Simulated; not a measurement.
`BC(C)(Cl)Cl` + `C[SiH](F)[SiH2]Cl` → `B[SiH2][SiH](C)F` + `CC(Cl)(Cl)Cl` at 700 K and 1 bar (formal exchange of groups at a B–C bond).

Computed with an electronic-structure code on PBE0-D4/def2-TZVP structures; ΔE is electronic, products minus reactants. CBS: MP2 limit from def2 TZ/QZ plus the TZ coupled-cluster correction, frozen cores. Each species was taken in one conformer, which may not be the lowest. Close contacts that the SMILES don't draw, and that count in the energies: Cl···B 2.11 Å in `BC(C)(Cl)Cl`.

```tsv
species	CCSD(T)/CBS energy (Eh)	H − E (kJ/mol)	S (J/(mol·K))
`BC(C)(Cl)Cl`	-1023.44722	251.4	439.7
`C[SiH](F)[SiH2]Cl`	-1179.51385	265.7	516.5
`B[SiH2][SiH](C)F`	-745.64707	325.0	545.1
`CC(Cl)(Cl)Cl`	-1457.23880	189.0	415.2
```

H − E and S are ideal-gas, rigid-rotor, harmonic terms from PBE0-D4/def2-TZVP, for one conformer and one mirror image of each species. 1 Eh = 2625.50 kJ/mol, R = 8.31446 J/(mol·K).

Q: By hand: ΔE, ΔH, ΔS and ΔG.

A: ΔE = (-745.64707) + (-1457.23880) − (-1023.44722) − (-1179.51385) = 0.07520 Eh = 197.4 kJ/mol. Δ(H − E) = 325.0 + 189.0 − 251.4 − 265.7 = -3.1, so ΔH = 194.3 kJ/mol. ΔS = 545.1 + 415.2 − 439.7 − 516.5 = 4.1 J/(mol·K). ΔG = 194.3 − 700 × (4.1)/1000 = 191.4 kJ/mol.

Q: By hand: the equilibrium constant, and the temperature at which ΔG would vanish if ΔH and ΔS stayed fixed.

A: log₁₀ K = −ΔG/(RT ln 10) = -14.3. ΔG = 0 at ΔH/ΔS = 47390 K, far beyond where these terms or the molecules hold.

The number of gas molecules stays the same, so ΔS is small and ΔH decides. A doubt of 5 kJ/mol in ΔE shifts log₁₀ K by 0.4 here. Other conformers and mirror images would add mixing entropy, several J/(mol·K) or more a flexible species. Modes under 60 cm⁻¹, often nearly free rotors, make the harmonic entropy too high. These are equilibria of isolated gas molecules and say nothing of rates. Largest T1 diagnostic: 0.013 (customary marks: 0.02 for closed shells, 0.045 for open ones).

Wall times of runs on species here (8 to 13 atoms): PBE0-D4/def2-TZVP relaxation (4 runs), 20 s to 1.9 min each; PBE0-D4/def2-TZVP vibrational analysis (4 runs), 1.9 to 2.6 min each. They ran on 4 threads of various AMD EPYC, Arm Neoverse and Intel Xeon processors. The hosts were shared with other jobs. The program was a development build.
